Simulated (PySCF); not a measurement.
A geometry optimisation on `F[PH+](F)Br`.

Computed with PBE0-D3(BJ)/def2-SVP geometry optimisation, gas phase (PySCF 2.14.0). Start geometry: GFN2-xTB. A driver script takes a list of jobs; this job's settings line and coordinates (Å) are shown.

Input:
```
{"job": {"xc": "PBE0", "basis": "def2-SVP", "d3": "d3bj", "grid": 1, "kind": "geom"}, "charge": 1, "multiplicity": 1}
F     -0.651270     1.201357    -0.647290
P     -0.052980    -0.000059     0.121631
F     -0.673344    -1.173373    -0.672617
Br     2.053601    -0.017987    -0.182420
H     -0.667385    -0.007086     1.363511
```

Output:
```
step   0  E = -3114.34332054  max force = 0.041696
step   1  E = -3114.34823032  max force = 0.006396
step   2  E = -3114.34856256  max force = 0.000952
step   3  E = -3114.34857735  max force = 0.000225
optimisation converged
```

Energies in Eh; «max force» is the largest Cartesian gradient component in Eh/bohr.

Task: How much energy does the optimisation release, in kcal/mol?

Result: E(step 0) − E(last step) = 0.005257 Eh, which is 3.3 kcal/mol.

Main results: final energy -3114.34858 Eh after 3 steps.

Task: Give the final coordinates.

Result: 0.077 Å rms from the input after alignment:
```
atom  x, y, z in Å
F1    -0.6272    1.2405   -0.6823
P2    -0.0774    0.0010    0.0439
F3    -0.6546   -1.2101   -0.7085
Br4    1.9986   -0.0222   -0.0052
H5    -0.6308   -0.0069    1.3345
```

Task: How long does this job take on an AMD EPYC 9R45 with one thread, shared host with 96 logical CPUs at a one-minute load of 50? And the peak memory of the process?

Result: About 5.2 s, with 0.45 GiB resident at the peak, the Python interpreter and its libraries included.
Labels such as C1 count atoms from 1, the log's own numbers from 0.
